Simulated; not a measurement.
Q: The mean radii <r> (bohr) of the occupied orbitals of an atom or ion are listed with their occupations. All-electron calculation, Dirac Kohn-Sham, PBE, spin-unpolarised, spherical densities, finite nucleus; Fermi nuclear charge, rms radius of each element as measured or else 0.836 A^(1/3) + 0.57 fm. Program: a radial shooting solver on a logarithmic mesh with Libxc functionals.

| orbital | occ. | <r> |
|---|---|---|
| 1s1/2 | 2 | 0.009320 |
| 2s1/2 | 2 | 0.03817 |
| 2p1/2 | 2 | 0.02928 |
| 2p3/2 | 4 | 0.04324 |
| 3s1/2 | 2 | 0.1017 |
| 3p1/2 | 2 | 0.09357 |
| 3p3/2 | 4 | 0.1185 |
| 3d3/2 | 4 | 0.1008 |
| 3d5/2 | 6 | 0.1074 |
| 4s1/2 | 2 | 0.2183 |
| 4p1/2 | 2 | 0.2133 |
| 4p3/2 | 4 | 0.2583 |
| 4d3/2 | 4 | 0.2494 |
| 4d5/2 | 6 | 0.2611 |
| 4f5/2 | 6 | 0.2401 |
| 4f7/2 | 8 | 0.2455 |
| 5s1/2 | 2 | 0.4301 |
| 5p1/2 | 2 | 0.4353 |
| 5p3/2 | 4 | 0.5223 |
| 5d3/2 | 4 | 0.5488 |
| 5d5/2 | 6 | 0.5739 |
| 6s1/2 | 2 | 0.8650 |
| 6p1/2 | 2 | 0.9146 |
| 5f5/2 | 6 | 0.6501 |
| 5f7/2 | 8 | 0.6653 |
| 6p3/2 | 4 | 1.135 |
| 6d3/2 | 4 | 1.406 |
| 6d5/2 | 6 | 1.501 |
| 7s1/2 | 1 | 2.017 |
| 7p1/2 | 1 | 2.363 |
| 7p3/2 | 2 | 3.140 |
| 6f5/2 | 0.428571 | 16.76 |
| 6f7/2 | 0.571429 | 16.77 |

Name the element and its charge. Open shells, if any, are shared by 2j + 1.

A: Z = 115, moscovium, charge 0: Mc in [Rn] 5f14 6d10 7s1 7p3 6f1. The 1s radius gives Z: for a bare nucleus <r> = (2 gamma + 1)/(2Z) with gamma = sqrt(1 - (Z/c)^2), 0.009077 bohr for Z = 115, and screening makes it slightly larger (0.009320 here). The occupations add up to 115, and the charge is Z minus that.

The run behind this needed 0.3 s of wall time on one thread (processor not recorded).
